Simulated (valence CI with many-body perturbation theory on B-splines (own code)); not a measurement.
**Cm LXXXIII: key properties**

Computed by relativistic CI+MBPT: four valence electrons over a frozen Dirac-Fock core [Ne], a basis of 9 s, 9 p, 8 d, 6 f, 3 g, 1 h functions for each j, with the one-electron correlation potential Σ1 (screened to all orders), the two-electron term Σ2, the three-electron term Σ3, Breit, model QED; selected single and double excitations, second order for the rest, scaled by the run's own slope (own B-spline code, finite nucleus).

No measured spectrum was set against this ion. As an estimate, large intervals hold to a few tenths of a per cent, small ones and those within an open d or f shell to about a per cent.

Levels are named by their leading jj configuration (3d3/2^4 stands for four electrons in 3d with j = 3/2), which in mixed levels can hold well under half, so a name can repeat and another be missing.

Rates and lifetimes use the calculated energies. Strong lines usually hold to 10 to 20 %, long lifetimes can be off by a factor of two.

Problem. What is the ground level?

Solution. (3s^2 3p1/2^2) J=0, composition 68 % 3s²3p² ³P + 32 % 3s²3p² ¹S.

Problem. What are the static dipole polarisabilities of the lowest levels?

Solution. (3s^2 3p1/2^2) J=0 0.000453 bohr³, of which the core gives 1.31e-05.

Problem. Name the longest-lived excited levels whose lifetime is computed, and their main decay.

Solution. (3s^2 3p1/2 3p3/2) J=2 at 10448 × 10³ cm⁻¹ lives 1.34 ns, mostly by E2 to (3s^2 3p1/2^2) J=0.

Problem. Where does the other parity begin?

Solution. At (3s 3p1/2^2 3p3/2) J=2, 12482 × 10³ cm⁻¹.

Problem. How well does LS coupling describe the low levels?

Solution. Among the lowest 20 levels the leading LS term, summed over configurations, holds 58 % on average. For single configurations the figures are 54 % in LS and 92 % in jj coupling. Terms mix most in the J = 2 level at 17525 × 10³ cm⁻¹, where the leading one holds 26 %.

Timing: the run behind this needed 27 s (wall time) on one thread of Arm Neoverse V2. The host was shared with other jobs, which can slow a run.
